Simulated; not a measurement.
Relaxation of C2H12Si3 (intended: SMILES C[SiH2]C([SiH3])[SiH3]; positions of C3 and Si4 exchanged). Method: PBE0/def2-TZVP, restricted as run.

Input:
```yaml
crystal:
  periodic: [false, false, false]
  atoms:
    - { symbol: C, position_ang: [2.2453, -1.1026, -0.2709] }
    - { symbol: Si, position_ang: [1.2237, 0.3944, 0.1805] }
    - { symbol: C, position_ang: [-1.4622, 1.7956, -0.17] }
    - { symbol: Si, position_ang: [-0.5241, 0.2066, -0.458] }
    - { symbol: Si, position_ang: [-1.3881, -1.1917, 0.4319] }
    - { symbol: H, position_ang: [2.2131, -1.2537, -1.3693] }
    - { symbol: H, position_ang: [3.2948, -0.9418, 0.05] }
    - { symbol: H, position_ang: [1.8389, -1.9997, 0.2389] }
    - { symbol: H, position_ang: [1.8345, 1.5831, -0.4327] }
    - { symbol: H, position_ang: [1.2061, 0.5599, 1.6416] }
    - { symbol: H, position_ang: [-0.4975, -0.0091, -1.5457] }
    - { symbol: H, position_ang: [-0.7915, 2.8959, -0.8782] }
    - { symbol: H, position_ang: [-2.8343, 1.654, -0.6795] }
    - { symbol: H, position_ang: [-1.5021, 2.0918, 1.2701] }
    - { symbol: H, position_ang: [-2.7761, -1.29, -0.0434] }
    - { symbol: H, position_ang: [-0.6967, -2.4591, 0.1551] }
    - { symbol: H, position_ang: [-1.3838, -0.9337, 1.8797] }
basis:
  gaussian: { orbitals: def2-TZVP }
hamiltonian:
  xc: pbe0
magnetization:
  spin_polarized: false
relax:
  f_tol: 0.004
  max_steps: 150
  escape_saddle: false
```

Output:

```
[...]
integrals: 0.22 GiB planned
1692 factors; their error is unknown
mean field: 1.76 GiB planned
mean field -25891.81677963 eV, -951.5067165476 hartree, gradient 7.1e-6 eV, S^2 0.000000; 0 other end points of the search recorded, 0 dependent functions left out
the calculation of the forces begins
reference -25891.81682245 eV, -951.5067181214 hartree; 33, 33 occupied and 212, 212 virtual orbitals, 1692 factors
relax step   6: F+E_penalty+E_count = -25891.81677963 eV  Δ(F+E_penalty+E_count) = -2.263e-2 eV  max|allowed force component| = 7.602e-2 eV/Å  Δτ_max = 0.0729 Å  (29 SCF iters, accepted)
these checks for a lower state are left out or cut short: starts, cluster_reference, orbital_swaps, neighbouring_geometries, increment
integrals: 0.22 GiB planned
1692 factors; their error is unknown
mean field: 1.76 GiB planned
mean field -25891.81890209 eV, -951.5067945465 hartree, gradient 6.8e-6 eV, S^2 0.000000; 0 other end points of the search recorded, 0 dependent functions left out
the calculation of the forces begins
reference -25891.81894504 eV, -951.5067961249 hartree; 33, 33 occupied and 212, 212 virtual orbitals, 1692 factors
relax step   7: F+E_penalty+E_count = -25891.81890209 eV  Δ(F+E_penalty+E_count) = -2.122e-3 eV  max|allowed force component| = 6.420e-2 eV/Å  Δτ_max = 0.0413 Å  (29 SCF iters, accepted)
these checks for a lower state are left out or cut short: starts, cluster_reference, orbital_swaps, neighbouring_geometries, increment
integrals: 0.22 GiB planned
1692 factors; their error is unknown
mean field: 1.76 GiB planned
mean field evaluation 64: about -25891.7323 eV, gradient 4.1e-3 eV
mean field -25891.82018038 eV, -951.5068415229 hartree, gradient 6.9e-6 eV, S^2 0.000000; 0 other end points of the search recorded, 0 dependent functions left out
the calculation of the forces begins
reference -25891.82022336 eV, -951.5068431023 hartree; 33, 33 occupied and 212, 212 virtual orbitals, 1692 factors
relax step   8: F+E_penalty+E_count = -25891.82018038 eV  Δ(F+E_penalty+E_count) = -1.278e-3 eV  max|allowed force component| = 7.403e-3 eV/Å  Δτ_max = 0.0350 Å  (29 SCF iters, accepted)
these checks for a lower state are left out or cut short: starts, cluster_reference, orbital_swaps, neighbouring_geometries, increment
integrals: 0.22 GiB planned
1692 factors; their error is unknown
mean field: 1.76 GiB planned
mean field -25891.82050552 eV, -951.5068534716 hartree, gradient 7.1e-6 eV, S^2 0.000000; 0 other end points of the search recorded, 0 dependent functions left out
the calculation of the forces begins
reference -25891.82054854 eV, -951.5068550525 hartree; 33, 33 occupied and 212, 212 virtual orbitals, 1692 factors
relax step   9: F+E_penalty+E_count = -25891.82050552 eV  Δ(F+E_penalty+E_count) = -3.251e-4 eV  max|allowed force component| = 1.648e-2 eV/Å  Δτ_max = 0.0316 Å  (29 SCF iters, accepted)
these checks for a lower state are left out or cut short: starts, cluster_reference, orbital_swaps, neighbouring_geometries, increment
integrals: 0.22 GiB planned
1692 factors; their error is unknown
mean field: 1.76 GiB planned
mean field -25891.82049446 eV, -951.5068530652 hartree, gradient 7.0e-6 eV, S^2 0.000000; 0 other end points of the search recorded, 0 dependent functions left out
the calculation of the forces begins
reference -25891.82053750 eV, -951.5068546469 hartree; 33, 33 occupied and 212, 212 virtual orbitals, 1692 factors
relax step  10: F+E_penalty+E_count = -25891.82049446 eV  Δ(F+E_penalty+E_count) = +1.106e-5 eV  max|allowed force component| = 1.376e-2 eV/Å  Δτ_max = 0.0159 Å  (30 SCF iters, rejected (line search))
these checks for a lower state are left out or cut short: starts, cluster_reference, orbital_swaps, neighbouring_geometries, increment
integrals: 0.22 GiB planned
1692 factors; their error is unknown
mean field: 1.76 GiB planned
mean field -25891.82057138 eV, -951.5068558920 hartree, gradient 7.0e-6 eV, S^2 0.000000; 0 other end points of the search recorded, 0 dependent functions left out
the calculation of the forces begins
reference -25891.82061441 eV, -951.5068574730 hartree; 33, 33 occupied and 212, 212 virtual orbitals, 1692 factors
relax step  11: F+E_penalty+E_count = -25891.82057138 eV  Δ(F+E_penalty+E_count) = -6.586e-5 eV  max|allowed force component| = 3.736e-3 eV/Å  Δτ_max = 0.0078 Å  (31 SCF iters, accepted)
these checks for a lower state are left out or cut short: starts, cluster_reference, orbital_swaps, neighbouring_geometries, increment
integrals: 0.22 GiB planned
1692 factors; their error is unknown
mean field: 1.76 GiB planned
mean field evaluation 96: about -25891.8206 eV, gradient 7.0e-6 eV
mean field -25891.82058530 eV, -951.5068564034 hartree, gradient 7.0e-6 eV, S^2 0.000000; 0 other end points of the search recorded, 0 dependent functions left out
the calculation of the forces begins
reference -25891.82062833 eV, -951.5068579846 hartree; 33, 33 occupied and 212, 212 virtual orbitals, 1692 factors
relax step  12: F+E_penalty+E_count = -25891.82058530 eV  Δ(F+E_penalty+E_count) = -1.392e-5 eV  max|allowed force component| = 4.277e-3 eV/Å  Δτ_max = 0.0076 Å  (31 SCF iters, accepted)
these checks for a lower state are left out or cut short: starts, cluster_reference, orbital_swaps, neighbouring_geometries, increment
integrals: 0.22 GiB planned
1692 factors; their error is unknown
mean field: 1.76 GiB planned
mean field -25891.82058082 eV, -951.5068562388 hartree, gradient 1.4e-5 eV, S^2 0.000000; 0 other end points of the search recorded, 0 dependent functions left out
the calculation of the forces begins
reference -25891.82062384 eV, -951.5068578198 hartree; 33, 33 occupied and 212, 212 virtual orbitals, 1692 factors
relax step  13: F+E_penalty+E_count = -25891.82058082 eV  Δ(F+E_penalty+E_count) = +4.479e-6 eV  max|allowed force component| = 8.326e-3 eV/Å  Δτ_max = 0.0046 Å  (23 SCF iters, rejected (line search))
these checks for a lower state are left out or cut short: starts, cluster_reference, orbital_swaps, neighbouring_geometries, increment
integrals: 0.22 GiB planned
1692 factors; their error is unknown
mean field: 1.76 GiB planned
mean field -25891.82059250 eV, -951.5068566680 hartree, gradient 1.6e-5 eV, S^2 0.000000; 0 other end points of the search recorded, 0 dependent functions left out
the calculation of the forces begins
reference -25891.82063552 eV, -951.5068582490 hartree; 33, 33 occupied and 212, 212 virtual orbitals, 1692 factors
relax step  14: F+E_penalty+E_count = -25891.82059250 eV  Δ(F+E_penalty+E_count) = -7.200e-6 eV  max|allowed force component| = 1.306e-3 eV/Å  Δτ_max = 0.0022 Å  (22 SCF iters, accepted)
integrals: 0.22 GiB planned
1692 factors; their error is unknown
mean field: 1.76 GiB planned
mean field evaluation 128: about -25891.8206 eV, gradient 7.2e-5 eV
mean field -25891.82059250 eV, -951.5068566680 hartree, gradient 1.6e-5 eV, S^2 0.000000; 1 other end points of the search recorded, 0 dependent functions left out
the calculation of the forces begins
reference -25891.82063552 eV, -951.5068582490 hartree; 33, 33 occupied and 212, 212 virtual orbitals, 1692 factors
Total energy: -25891.82063552 eV, -951.5068582490 hartree
Atom 0 at     2.516930    -1.081419    -0.253797 Å, force    -0.000018    -0.000314    -0.000661 eV/Å
Atom 1 at     1.559833     0.475306     0.179754 Å, force    -0.000932     0.000068    -0.000095 eV/Å
Atom 2 at    -1.592190     1.986144    -0.175866 Å, force    -0.000853    -0.000515    -0.000947 eV/Å
Atom 3 at    -0.680451     0.370189    -0.511515 Å, force     0.001306     0.000389    -0.000151 eV/Å
Atom 4 at    -1.751531    -1.430432     0.540623 Å, force    -0.000105     0.000158    -0.000216 eV/Å
Atom 5 at     2.515715    -1.248858    -1.333064 Å, force     0.000265    -0.000082     0.000374 eV/Å
Atom 6 at     3.554696    -0.999487     0.077043 Å, force    -0.000298     0.000122     0.000051 eV/Å
Atom 7 at     2.075164    -1.957953     0.225070 Å, force    -0.000242    -0.000050     0.000552 eV/Å
Atom 8 at     2.208275     1.662031    -0.453085 Å, force     0.000252    -0.000127    -0.000276 eV/Å
Atom 9 at     1.595781     0.699621     1.654962 Å, force     0.000202     0.000269     0.000338 eV/Å
Atom 10 at    -0.696165     0.087918    -1.980058 Å, force    -0.000362     0.000076     0.000198 eV/Å
Atom 11 at    -1.103614     2.816233    -0.691024 Å, force    -0.000065     0.000096     0.000222 eV/Å
Atom 12 at    -2.625766     1.929008    -0.524215 Å, force     0.000372     0.000484     0.000402 eV/Å
Atom 13 at    -1.604764     2.210269     0.892963 Å, force     0.000185    -0.000273     0.000300 eV/Å
Atom 14 at    -3.158093    -1.580009     0.072177 Å, force    -0.000280    -0.000218     0.000032 eV/Å
Atom 15 at    -1.034414    -2.706280     0.263003 Å, force     0.000344    -0.000072    -0.000344 eV/Å
Atom 16 at    -1.779406    -1.232380     2.017129 Å, force     0.000228    -0.000011     0.000221 eV/Å
Dipole moment:     0.043119     0.067841    -0.048064 e Å
```

Vibrations at the relaxed geometry, end of the output:

```
Atom 10 at    -0.696165     0.087918    -1.980058 Å, force    -0.000384     0.000068     0.000187 eV/Å
Atom 11 at    -1.103614     2.816233    -0.691024 Å, force    -0.000050     0.000091     0.000211 eV/Å
Atom 12 at    -2.625766     1.929008    -0.524215 Å, force     0.000355     0.000479     0.000396 eV/Å
Atom 13 at    -1.604764     2.210269     0.892963 Å, force     0.000177    -0.000306     0.000313 eV/Å
Atom 14 at    -3.158093    -1.580009     0.072177 Å, force    -0.000259    -0.000189     0.000032 eV/Å
Atom 15 at    -1.034414    -2.706280     0.263003 Å, force     0.000366    -0.000124    -0.000327 eV/Å
Atom 16 at    -1.779406    -1.232380     2.017129 Å, force     0.000222    -0.000054     0.000202 eV/Å
Dipole moment:     0.043112     0.067834    -0.048069 e Å
Vibrations: 37.65 74.14 92.24 117.36 138.46 154.37 165.32 198.58 368.56 403.56 450.40 482.04 508.55 589.02 648.55 670.04 693.71 710.71 741.17 801.27 871.43 874.56 886.86 903.43 936.83 938.44 942.57 1272.38 1275.59 1451.51 1452.01 1452.51 1453.19 2172.25 2187.96 2192.33 2203.79 2212.14 2213.67 3052.17 3053.74 3137.95 3139.27 3139.62 3140.59 cm⁻¹, zero-point energy 3.384923 eV
```

Outcome: the exchange already places the atoms as in another isomer, and the relaxation settles into it (relative to the intended structure: lost Si2–C3, C3–Si5, C3–H11, Si4–H12 …; formed Si2–Si4, C3–H12, C3–H13, C3–H14 …), SMILES C[SiH2][Si@H](C)[SiH3]; minimum. The intended structure (SMILES C[SiH2]C([SiH3])[SiH3]) lies 0.083 eV higher at this level in electronic energy; its smaller zero-point energy (76.0 against 78.1 kcal/mol) about cancels that difference. Bonds are judged by distance (1.2 times the sum of covalent radii, 1.32 for bridging hydrogen, 1.5 where pieces are held stiffly; atoms across a flat four-ring of two O, N, S or halogen bridges, and doubly bridged s-block atoms, are not joined). Atom labels in these lines count from 1, the log counts from 0.
